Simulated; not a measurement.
Results of a calculation; reference values are marked as such.
All-electron atom: Am XXV in [Xe] 4f14 5d3 (the NIST ground configuration). Level of theory: scalar-relativistic Kohn-Sham, LB94 model potential, spin-polarised, spherical densities, finite nucleus; open shells are filled with parallel spins first (spin-orbit coupling, left out, can overturn this in heavy ions); Fermi nuclear charge, rms radius 5.9048 fm (a radial shooting solver on a logarithmic mesh with Libxc functionals). Some entries of the table are withheld. Estimate them.

| orbital | occ. | eigenvalue (hartree) | <1/r> (bohr^-1) |
|---|---|---|---|
| 1s down | 1 | -4644.820 | 130.1 |
| 1s up | 1 | -4644.818 | 130.1 |
| 2s up | 1 | -898.3796 | 30.71 |
| 2s down | 1 | -898.3691 | 30.71 |
| 2p up | 3 | -742.4320 | 25.21 |
| 2p down | 3 | -742.4237 | 25.21 |
| 3s up | 1 | -245.8786 | 11.29 |
| 3s down | 1 | -245.8651 | 11.29 |
| 3p up | 3 | -202.9010 | 9.760 |
| 3p down | 3 | -202.8881 | 9.760 |
| 3d up | 5 | -167.3466 | 9.025 |
| 3d down | 5 | -167.3235 | 9.025 |
| 4s up | 1 | -79.71872 | 4.946 |
| 4s down | 1 | -79.69021 | 4.944 |
| 4p up | 3 | -65.66947 | 4.324 |
| 4p down | 3 | -65.65010 | 4.321 |
| 4d up | 5 | -52.12739 | 3.920 |
| 4d down | 5 | -52.11345 | 3.917 |
| 4f up | 7 | -38.05397 | 3.602 |
| 4f down | 7 | -38.04443 | 3.600 |
| 5s down | 1 | -33.53018 | 2.376 |
| 5s up | 1 | -33.52608 | 2.369 |
| 5p up | 3 | -28.70504 | 2.084 |
| 5p down | 3 | -28.68203 | 2.093 |
| 5d up | 3 | (1) | 1.847 |
| 5d down | 0 | (2) | 1.856 |
| 6s up | 0 | -18.67440 | 1.351 |
| 6s down | 0 | -18.61287 | 1.347 |
| 6p up | 0 | -16.57337 | 1.227 |
| 6p down | 0 | -16.52404 | 1.223 |

Answer. 
(1) 5d up eigenvalue (hartree): -23.69529
(2) 5d down eigenvalue (hartree): -23.65057

Run time: the run behind this needed 0.36 s of wall time on one thread (processor not recorded).
